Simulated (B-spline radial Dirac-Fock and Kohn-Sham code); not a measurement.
Widths and yields of inner-shell holes in Sm

System: the Sm atom, configuration [Xe] 4f5 5d1 6s2 (not the ground configuration).

These are calculated numbers from a radial B-spline solver; the model is independent-particle rates on relativistic LDA orbitals of the hole state (multipoles up to L = 3, Coulomb Auger matrix elements, transition energies from Dirac-Fock).

Partial widths are in eV. Coster-Kronig decay leaves a hole in the same principal shell; its rates are the weakest part of the model, often 1.5 to 2.5 times too large and more for N holes. Holes without an open Auger channel, or with an unreliable SCF state, are not listed.

```tsv
hole	radiative	Auger	Coster-Kronig	total	fluorescence yield	lifetime (fs)
K	17.9	1.36	0	19.2	0.929	0.0343
L1	0.343	1.70	2.42	4.47	0.0767	0.147
L2	0.573	2.56	0.626	3.76	0.152	0.175
L3	0.532	3.02	0	3.55	0.150	0.185
M1	0.0110	0.673	13.3	13.9	0.000790	0.0472
M2	0.0111	0.746	6.62	7.37	0.00151	0.0893
M3	0.0114	0.815	6.69	7.52	0.00151	0.0875
M4	0.00442	0.910	0.00991	0.924	0.00478	0.712
M5	0.00417	0.930	0	0.934	0.00447	0.705
N1	0.000335	0.0959	9.84	9.94	3.37e-05	0.0662
N2	0.000657	0.0927	5.94	6.03	0.000109	0.109
N3	0.000488	0.0971	5.96	6.06	8.06e-05	0.109
N4	0.000206	0.0921	1.28	1.37	0.000150	0.479
N5	0.000189	0.0988	1.27	1.37	0.000138	0.480
```
